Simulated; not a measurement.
Species: the einsteinium ion Es29+. Configuration: [Xe] 4f14 5d2. Method: scalar-relativistic Kohn-Sham, r2SCAN, spin-polarised, spherical densities, finite nucleus; open shells are filled with parallel spins first (spin-orbit coupling, left out, can overturn this in heavy ions); meta-GGA in the generalised Kohn-Sham scheme; Fermi nuclear charge, rms radius 5.85 fm (estimated from 0.836 A^(1/3) + 0.57 fm); computed with a radial shooting solver on a logarithmic mesh with Libxc functionals.

Normalised radial functions P(r) = r R(r), r in bohr:

r	4f up
0.0006681	0.0000
0.0007654	0.0000
0.0008769	0.0000
0.001013	0.0000
0.00116	0.0000
0.001329	0.0000
0.001523	0.0000
0.001745	0.0000
0.001999	0.0000
0.00229	0.0000
0.002624	0.0000
0.003006	0.0000
0.003472	0.0000
0.003977	0.0000
0.004557	0.0000
0.005221	0.0001
0.005981	0.0001
0.006853	0.0002
0.007851	0.0003
0.008995	0.0004
0.01031	0.0007
0.0119	0.0011
0.01363	0.0018
0.01562	0.0029
0.0179	0.0047
0.0205	0.0075
0.02349	0.0119
0.02691	0.0187
0.03083	0.0291
0.03533	0.0447
0.0408	0.0696
0.04674	0.1041
0.05355	0.1534
0.06135	0.2220
0.07029	0.3149
0.08053	0.4369
0.09226	0.5912
0.1057	0.7782
0.1211	0.9934
0.1399	1.2402
0.1602	1.4729
0.1836	1.6809
0.2103	1.8374
0.241	1.9149
0.2761	1.8943
0.3163	1.7703
0.3624	1.5555
0.4151	1.2778
0.4794	0.9567
0.5493	0.6683
0.6293	0.4253
0.721	0.2428
0.826	0.1223
0.9464	0.0533
1.084	0.0196
1.242	0.0059
1.423	0.0014
1.644	0.0002
1.883	0.0000
2.157	0.0000
2.472	0.0000
2.832	0.0000

4f up: eigenvalue -1332.6 eV, 0 radial nodes, <r> = 0.304 bohr, 90 % of the charge inside 0.463 bohr.

Time and hardware: the calculation behind this took 0.35 s (wall time) on one thread (processor not recorded).
